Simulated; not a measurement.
A set of 12 reactions (redistribution), with CCSD(T)/CBS values in kJ/mol:

```
                                                                                                                   reaction      ΔE
                                                    `[NH2][AlH][SiH2]S` + `FCOB[SiH3]` → `FCOB[SiH2]S` + `[NH2][AlH][SiH3]`    -5.1
                                                          `FCO[SiH3]` + `ClC1(Br)O[SiH2]1` → `FCO[SiH2]Br` + `ClC1O[SiH2]1`  -165.6
`C[O][Ti]([F])([Cl])[SeH]` + `CC(C)(C)[NH][Zr]([F])([F])[F]` → `C[O][Ti]([F])([Cl])[NH]C(C)(C)C` + `[F][Zr]([F])([F])[SeH]`    -7.1
                                                        `[CH3][Sn][Br]` + `C[O][Mg][OH]` → `C[O][Sn][CH3]` + `[OH][Mg][Br]`    -5.3
                                                          `BN=CC` + `[OH][GaH][GeH3]` → `[BH2][GaH][OH]` + `C/C=[N]\[GeH3]`   183.6
                                           `[CH3][GeH]([NH2])[OH]` + `FC1C[SiH2]1` → `[NH2][GeH2][OH]` + `C[Si@H]1C[C@H]1F`     2.3
                                                                    `C[Se]B1CO1` + `[NH2][InH2]` → `NB1CO1` + `C[Se][InH2]`  -128.5
                                                          `NB(F)Br` + `CO[CH2][AlH][CH3]` → `COB(N)Br` + `[CH3][AlH][CH2]F`    23.1
                                                           `[NH2][AlH][SiH2]S` + `CBBOC` → `CO[SiH2]S` + `CB[BH][AlH][NH2]`    -6.3
                                                                   `N[SiH2]BF` + `FC(Cl)[TeH]` → `N[SiH](Cl)BF` + `FC[TeH]`  -186.8
                                                              `C/N=C\[SiH2]S` + `BC[SiH2]O` → `O[SiH2]C[SiH2]S` + `B/C=N/C`   -12.8
                                                    `[F][In]([F])[F]` + `CO[SiH](C)O` → `[CH3][In]([F])[F]` + `CO[SiH](O)F`  -132.6
```

Calculated with an electronic-structure code (gas phase, PBE0-D4/def2-TZVP geometries, no zero-point term in ΔE). CCSD(T)/CBS adds triple-zeta CCSD(T) − MP2 to the extrapolated MP2 energy (def2 sets, frozen cores). This one scheme is used for every species. Double bonds are as drawn, so ΔE can hold a change between cis and trans. DFT in def2-TZVPP. Elements past krypton have def2 core potentials. For Br, Ga, Ge, In, Mg, Se, Sn, Te, Ti, Zr outer-core shells are correlated without core-valence functions, which leaves a few kJ/mol of doubt a bond. Scalar relativity is left out up to krypton. Each species was taken in one conformer, which may not be the lowest. Close contacts that the SMILES don't draw, and that count in the energies: H···B 1.32 Å in `CB[BH][AlH][NH2]`.

Question: Give the mean, mean absolute and largest difference (level minus CCSD(T)/CBS, kJ/mol) for: PBE0-D4, ωB97X-V, B2PLYP, PBE, r2SCAN, PBE0, HF/def2-TZVPP, MP2/def2-TZVPP, SCS-MP2/def2-TZVPP, CCSD/def2-TZVPP, CCSD(T)/def2-TZVPP, SCS-MP2/def2-QZVPP, MP2/CBS(def2), CCSD/CBS(def2). (Best estimate.)

Answer: The calculation gave: 
```tsv
level	mean	mean absolute	largest
PBE0-D4	2.1	4.5	19.7
ωB97X-V	1.7	3.7	16.7
B2PLYP	2.2	4.0	12.7
PBE	5.3	6.9	30.1
r2SCAN	1.7	5.0	21.6
PBE0	2.0	4.8	21.8
HF/def2-TZVPP	-2.2	14.1	70.0
MP2/def2-TZVPP	0.2	4.4	-13.2
SCS-MP2/def2-TZVPP	1.2	3.3	7.8
CCSD/def2-TZVPP	0.6	2.9	16.6
CCSD(T)/def2-TZVPP	1.4	2.8	6.1
SCS-MP2/def2-QZVPP	0.3	2.2	5.4
MP2/CBS(def2)	-1.1	3.6	-19.3
CCSD/CBS(def2)	-0.8	3.1	10.4
```

The largest T1 diagnostic in the set is 0.023, for `C[O][Ti]([F])([Cl])[SeH]` (customary mark 0.02).

CCSD(T)/CBS is a level of theory with its own doubt, and the functionals carry their triple-zeta basis error, so these figures describe this set and don't rank the functionals.

Wall-clock times of runs on species here (4 to 23 atoms): PBE0-D4/def2-TZVPP single point (47 runs), 1.1 to 19 s each on 2 to 5 threads, plus one NVIDIA H100 GPU for 5 of the runs; wB97X-V/def2-TZVPP single point (47 runs), 2.6 to 36 s each on 2 to 5 threads, plus one NVIDIA H100 GPU for 5 of the runs; CCSD(T)/def2-QZVPP single point (3 runs), 6.5 to 28 s each on one NVIDIA H100 GPU, with 2 threads; PBE0-D4/def2-TZVP relaxation (47 runs), 8 s to 6.5 min each on 2 to 5 threads, plus one NVIDIA H100 GPU for 8 of the runs; CCSD(T)/def2-TZVPP single point (47 runs), 2 s to 7.6 min each on 2 to 5 threads, plus one NVIDIA H100 GPU for 9 of the runs; PBE0-D4/def2-TZVP vibrational analysis (35 runs), 24 s to 7.5 min each on 2 to 4 threads, plus one NVIDIA H100 GPU for 2 of the runs. They ran on various AMD EPYC, Arm Neoverse and Intel Xeon processors (where recorded). Some hosts and some GPUs were shared, so the times are rough. The program was a development build.
